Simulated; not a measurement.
TiBr2(NMe2)2 (C4H12Br2N2Ti). Total charge 0; triplet. Geometry PBE0-D4/def2-SVP, that of the neutral singlet; atoms count from 1.

```tsv
atom	x (Å)	y (Å)	z (Å)
Ti1	-0.808	-0.899	0.144
Br2	-0.646	-3.060	-0.851
Br3	-2.886	-0.557	1.287
N4	-0.677	0.359	-1.195
C5	-1.755	0.275	-2.153
C6	0.296	1.380	-1.467
H7	-2.339	1.213	-2.184
H8	-2.455	-0.535	-1.885
H9	-1.374	0.061	-3.168
H10	1.088	1.371	-0.707
H11	0.768	1.225	-2.456
H12	-0.168	2.386	-1.479
N13	0.627	-0.573	1.249
C14	1.821	-1.359	1.436
C15	0.538	0.613	2.072
H16	2.725	-0.766	1.202
H17	1.807	-2.242	0.782
H18	1.908	-1.705	2.482
H19	-0.392	1.165	1.863
H20	0.535	0.356	3.147
H21	1.389	1.294	1.882
```

At PBE0-D4/def2-TZVP a singlet of charge 0 lies 2.78 eV below the triplet at the same geometry.

Problem. Estimate the Mulliken populations from the PBE0/def2-TZVP orbitals of the program.

Solution. 
```tsv
atom	charge (e)	spin (α − β)	d electrons
Ti1	0.82	0.95	2.59
Br2	-0.43	0.09	–
Br3	-0.44	0.07	–
N4	-0.16	0.75	–
C5	-0.29	-0.05	–
C6	-0.32	-0.05	–
H7	0.16	0.04	–
H8	0.20	0.00	–
H9	0.17	0.05	–
H10	0.17	0.00	–
H11	0.16	0.05	–
H12	0.17	0.05	–
N13	-0.40	0.01	–
C14	-0.29	0.01	–
C15	-0.27	0.01	–
H16	0.11	0.00	–
H17	0.15	0.00	–
H18	0.12	0.00	–
H19	0.14	0.00	–
H20	0.13	0.00	–
H21	0.11	0.01	–
```
Mulliken values and Mayer orders depend strongly on the basis.

Problem. Where does the spin sit?

Solution. Summed by element: Ti 0.95, Br 0.16, N 0.76, C -0.08, H 0.20, of 2 unpaired in all. Largest on single atoms: Ti1 0.95, N4 0.75, Br2 0.09.

Problem. And the Mayer bond orders between bonded heavy atoms (over 0.3)?

Solution. Ti1–Br2 0.91 (2.38 Å); Ti1–Br3 0.90 (2.40 Å); Ti1–N4 0.64 (1.84 Å); Ti1–N13 1.09 (1.84 Å); N4–C5 0.96 (1.44 Å); N4–C6 1.00 (1.44 Å); N13–C14 0.97 (1.44 Å); N13–C15 0.94 (1.45 Å).
